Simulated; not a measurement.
Computed with an electronic-structure code on PBE0-D4/def2-TZVP structures; ΔE is electronic, products minus reactants. CBS: MP2 limit from def2 TZ/QZ plus the TZ coupled-cluster correction, frozen cores. Functionals use def2-TZVPP. B3LYP here is the variant with VWN-RPA as its local correlation; programs differ in this. For Ge outer-core shells are correlated without core-valence functions, which leaves a few kJ/mol of doubt a bond. Scalar relativity is left out up to krypton. One conformer a species, not always the lowest.

`C=CB(N)CF` + `C=[CH][GeH3]` → `NBCF` + `C=[CH][GeH2][CH]=C`  (redistribution)

```csv
level,ΔE (kJ/mol),difference from CCSD(T)/CBS
PBE-D4,13.5,4.1
r2SCAN-D4,14.6,5.2
PBE0-D4,14.1,4.7
B3LYP-D4,12.8,3.4
ωB97X-V,12.0,2.6
ωB97M-V,12.2,2.8
B2PLYP,11.8,2.4
PBE,15.0,5.6
r2SCAN,15.0,5.6
PBE0,15.5,6.1
B3LYP,15.3,5.9
HF/def2-TZVPP,17.0,7.6
MP2/def2-TZVPP,5.8,-3.6
SCS-MP2/def2-TZVPP,6.6,-2.8
CCSD/def2-TZVPP,9.5,0.1
CCSD(T)/def2-TZVPP,8.4,-1.0
HF/def2-QZVPP,17.9,8.5
MP2/def2-QZVPP,6.7,-2.7
SCS-MP2/def2-QZVPP,7.6,-1.8
HF/CBS(def2),18.0,8.6
MP2/CBS(def2),6.8,-2.6
CCSD/CBS(def2),10.5,1.1
CCSD(T)/CBS,9.4,0
```

Largest T1 diagnostic among the species: 0.012.

In def2-TZVPP, CCSD(T) changes the Hartree–Fock value by −8.6 kJ/mol (the triples alone add −1.1 kJ/mol) and MP2 changes it by −11.2 kJ/mol.

CCSD(T)/CBS has its own doubt, a few kJ/mol and more with outer-core shells, so smaller differences from it don't rank the levels.

Wall times of runs on species here (9 to 13 atoms): PBE-D4/def2-TZVPP single point (4 runs), 2.5 to 4.9 s each; r2SCAN-D4/def2-TZVPP single point (4 runs), 5 to 6 s each; PBE0-D4/def2-TZVP relaxation (4 runs), 19 to 73 s each; CCSD(T)/def2-TZVPP single point (4 runs), 70 s to 5.8 min each. They ran on 2 to 4 threads of Arm Neoverse V1 or Intel Xeon Platinum 8375C (where recorded). Some hosts were shared with other jobs. The program was a development build.
